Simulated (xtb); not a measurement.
C2H4Cl, charge -1, singlet, at a GFN2-xTB geometry; GFN2-xTB in xtb.

This input is right and runs as meant.

Input for xtb:
```
$ xtb mol.xyz --gfn 2 --chrg -1 --uhf 0 --json

# file mol.xyz
7

C     -0.04236295     0.94301768     0.11643630
C      1.46068694     0.70302549    -0.00366344
Cl    -0.80766603    -0.77835367     0.01458756
H     -0.36931829     1.35703846    -0.87902207
H      1.94738318     1.68689299    -0.01568052
H      1.83394692     0.15833098     0.87083844
H      1.80836665     0.15349103    -0.90076143
```

It converges to -10.99842 Eh.

Edit:
```diff
-$ xtb mol.xyz --gfn 2 --chrg -1 --uhf 0 --json
+$ xtb mol.xyz --gfn 2 --chrg -1 --uhf 1 --json
```

### Question
Predict the outcome of the edited job.

### Answer
--uhf was given the multiplicity, not the number of unpaired electrons. The program accepts it and gives the same energy as the correct input, -10.99842 Eh, so here the slip does no harm.

Edit:
```diff
 # file mol.xyz
-7
+8
+Cl   -0.80766603   -0.77835367    0.01458756
```

### Question
What happens when this is run?

### Answer
The line of atom 3 was pasted twice. The program stops before any SCF cycle: `-1- Found *very* short distance of  0.000E+00 for Cl3-Cl4`.

Edit:
```diff
-Cl    -0.80766603    -0.77835367     0.01458756
+Cl   -0.80766603   -0.77835367
```

### Question
Predict the outcome of the edited job.

### Answer
The z coordinate of atom 3 was lost. The program stops before any SCF cycle: `-1- Error: Could not parse coordinates from xyz file`.

Edit:
```diff
-C     -0.04236295     0.94301768     0.11643630
-C      1.46068694     0.70302549    -0.00366344
-Cl    -0.80766603    -0.77835367     0.01458756
-H     -0.36931829     1.35703846    -0.87902207
-H      1.94738318     1.68689299    -0.01568052
-H      1.83394692     0.15833098     0.87083844
-H      1.80836665     0.15349103    -0.90076143
+C    -0.08005437    1.78204515    0.22003272
+C     2.76029827    1.32852563   -0.00692290
+Cl   -1.52626760   -1.47087526    0.02756649
+H    -0.69791042    2.56443103   -1.66111097
+H     3.68002087    3.18776575   -0.02963189
+H     3.46565741    0.29920219    1.64564615
+H     3.41731770    0.29005601   -1.70219241
```

### Question
What happens when this is run?

### Answer
Coordinates in bohr were typed where the program reads ångström. The run ends without an error, but with the wrong result: -10.29930 Eh against -10.99842 Eh for the correct input (438.7 kcal/mol). Signs: gap 0.15 eV in place of 4.65 eV; gradient norm 0.117 Eh/bohr in place of 0.000 Eh/bohr.
